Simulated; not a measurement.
The numbers below are computed, except where a source is named.
All-electron atom: Ne3+ in [He] 2s2 2p3 (the NIST ground configuration).

Code: a radial shooting solver on a logarithmic mesh with Libxc functionals. Model: non-relativistic Kohn-Sham, exchange-only B88, spin-polarised, spherical densities, point nucleus; open shells are filled with parallel spins first.

Energy parts (eV):
| part | energy |
|---|---|
| total | -3376.471 |
| kinetic | 3376.471 |
| electron-nucleus | -7651.389 |
| Hartree | 1183.037 |
| exchange | -284.589 |

Orbitals (lengths in bohr, moments of r in powers of bohr; r(max) is where P^2 peaks; r(90%) holds 90 % of the orbital's charge):
| orbital | occ. | eigenvalue (eV) | r(max) | <r^4> | <r> | r(90%) |
|---|---|---|---|---|---|---|
| 1s up | 1 | -913.6297 | 0.1029 | 0.002972 | 0.1583 | 0.283 |
| 1s down | 1 | -909.7737 | 0.1027 | 0.002906 | 0.1576 | 0.282 |
| 2s up | 1 | -105.2533 | 0.6427 | 0.9857 | 0.7902 | 1.24 |
| 2s down | 1 | -95.8845 | 0.6543 | 1.137 | 0.8141 | 1.28 |
| 2p up | 3 | -83.0149 | 0.5535 | 0.9964 | 0.7436 | 1.23 |
| 2p down | 0 | -72.9905 | 0.5714 | 1.266 | 0.7809 | 1.31 |

The highest occupied level is 2p up at -83.015 eV. The electron density at the nucleus is 631.5 e/bohr^3. The spin density at the nucleus is -0.172 e/bohr^3 (1s -1.778, 2s 1.606), a Fermi contact field of -9 T. Virial ratio -V/T = 2.00000. Spin moment in Bohr magnetons: 3.

The calculation behind this took 0.13 s of wall time on one thread (processor not recorded).
